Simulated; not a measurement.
trans-PtH2(PMe2H)2 (C4H16P2Pt), relaxed as a singlet with RKS PBE0-D4/def2-SVP, starting from the GFN2-xTB geometry. Force threshold 0.02 eV/Å.

In the def2 sets Pt takes a core potential; there is no spin–orbit coupling. The relaxation made no stability test and no search for a lower SCF solution.

Start:

```tsv
atom	x (Å)	y (Å)	z (Å)
Pt1	0.0358	-0.0120	-0.0151
H2	0.1607	-0.7532	1.3385
P3	-0.9158	-1.8504	-0.8343
C4	0.1188	-3.3604	-0.8089
C5	-2.4577	-2.4139	-0.0247
H6	-1.3523	-1.9376	-2.1604
H7	1.0333	-3.1753	-1.3719
H8	-0.4154	-4.2052	-1.2427
H9	0.3864	-3.5784	0.2243
H10	-2.2466	-2.6056	1.0264
H11	-3.2047	-1.6232	-0.0896
H12	-2.8375	-3.3178	-0.4999
H13	-0.0916	0.7305	-1.3674
P14	0.9713	1.8308	0.8124
C15	2.4345	2.5114	-0.0517
C16	-0.1429	3.2802	0.9040
H17	1.4743	1.8888	2.1160
H18	3.2227	1.7593	-0.0660
H19	2.7952	3.4115	0.4448
H20	2.1549	2.7384	-1.0796
H21	-0.4761	3.5243	-0.1039
H22	-1.0149	3.0222	1.5048
H23	0.3675	4.1355	1.3448
```

| step | energy (eV) | largest force component (eV/Å) | SCF passes |
| --- | --- | --- | --- |
| 1 | -26215.0065 | 2.279 | 17 |
| 2 | -26215.3171 | 0.228 | 20 |
| 3 | -26215.3267 | 0.108 | 20 |
| 4 | -26215.3279 | 0.036 | 21 |
| 5 | -26215.3282 | 0.012 | 15 |

Force components are those of the run's own axes.

End:

```xyz
23

Pt    0.0330   -0.0111   -0.0138
H     0.1469   -0.8513    1.4081
P    -0.9214   -1.8846   -0.8578
C     0.1332   -3.3785   -0.8167
C    -2.4616   -2.4114   -0.0238
H    -1.3400   -1.8941   -2.2156
H     1.0478   -3.1906   -1.3968
H    -0.3888   -4.2562   -1.2263
H     0.4213   -3.5649    0.2278
H    -2.2361   -2.5738    1.0399
H    -3.2058   -1.6059   -0.0980
H    -2.8700   -3.3317   -0.4676
H    -0.0802    0.8281   -1.4359
P     0.9694    1.8672    0.8393
C     2.4341    2.4967   -0.0569
C    -0.1522    3.3103    0.9155
H     1.4648    1.8460    2.1709
H     3.2152    1.7233   -0.0601
H     2.8283    3.4159    0.4020
H     2.1396    2.6905   -1.0982
H    -0.5104    3.5200   -0.1026
H    -1.0206    3.0594    1.5408
H     0.3536    4.1969    1.3261
```

By distances, no bond broke or formed. The bond that changes most is Pt1–H2, from 1.55 to 1.66 Å (atoms count from 1).

No frequencies were taken in this run, so the end may be a saddle point.

Run time 49 s (4 threads of Arm Neoverse N1 on a shared host).
